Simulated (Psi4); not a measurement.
Here is a job for Psi4.
```
memory 2 GB

molecule mol {
-1 1
  O     0.000000    0.311463    1.009260
  C     0.000000    0.311463   -0.210855
  H     0.000000   -0.622927   -0.798405
}

set basis cc-pvtz
set reference rks
set scf_type pk
set puream true
set d_convergence 1e-8
set dft_radial_points 99
set dft_spherical_points 590

energy('pbe0')
print_variables()
```

Problem. What does this run give for the number of basis functions, total energy, nuclear repulsion energy?

Solution. 
```yaml
number_of_basis_functions: 74
total_energy: -113.7419 Eh
nuclear_repulsion_energy: 25.7751 Eh
```

A gas-phase anion may not be bound at this level; its values then depend on the basis.
